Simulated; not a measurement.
Species: Rf II. Configuration: [Rn] 5f14 6d1 7s2 (the NIST ground configuration). All-electron calculation, scalar-relativistic Kohn-Sham, PBE, spin-unpolarised, spherical densities, finite nucleus; Fermi nuclear charge, rms radius 5.95 fm (estimated from 0.836 A^(1/3) + 0.57 fm). Program: a radial shooting solver on a logarithmic mesh with Libxc functionals.

Normalised radial functions P(r) = r R(r), r in bohr:

r              7s
0.001462   0.0425
0.001997   0.0481
0.002728   0.0525
0.003727   0.0544
0.005132   0.0514
0.007011   0.0412
0.009578   0.0213
0.01319   -0.0095
0.01802   -0.0452
0.02462   -0.0736
0.0339    -0.0732
0.04632   -0.0257
0.06327    0.0566
0.08644    0.1094
0.119      0.0488
0.1626    -0.0968
0.2222    -0.1394
0.306      0.0460
0.418      0.2097
0.5711     0.0458
0.7864    -0.2728
1.074     -0.2673
1.468      0.1156
2.005      0.5320
2.761      0.6684
3.772      0.4923
5.154      0.2233
7.097      0.0552
9.696      0.0067

7s: eigenvalue -12.467 eV, 6 radial nodes at r = 0.0121, 0.0514, 0.133, 0.288, 0.597, 1.36 bohr, <r> = 3.03 bohr, 90 % of the charge inside 4.39 bohr.

Run time: the calculation behind this took 0.22 s of wall time on one thread (processor not recorded).
